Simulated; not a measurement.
The structure below was handed to an optimiser as a first guess. BF4, start shape: tetrahedral.

```xyz
5

B      0.0000     0.0000     0.0000
F      0.0000     0.0000     1.4683
F      1.3843     0.0000    -0.4894
F     -0.6922     1.1988    -0.4894
F     -0.6922    -1.1988    -0.4894
```
Charge 0, spin multiplicity 2.

Q: Where does a relaxation with PBE-D3(BJ)/def2-TZVP, unrestricted as run take it?

A: After 6 energy evaluations the energy has fallen by 6.88 kcal/mol and the intended bonds are there, in a shape that is tetrahedral. The end point (D2d): minimum.

Final distances B1–F2 1.405 Å, B1–F3 1.405 Å, B1–F4 1.405 Å, B1–F5 1.405 Å; angles at B1 108, 108, 108, 108, 113, 113°.

At the end point <S²> = 0.75. Bonds are judged by distance (1.2 times the sum of covalent radii, 1.32 for bridging hydrogen, 1.5 where pieces are held stiffly; atoms across a flat four-ring of two O, N, S or halogen bridges, and doubly bridged s-block atoms, are not joined).
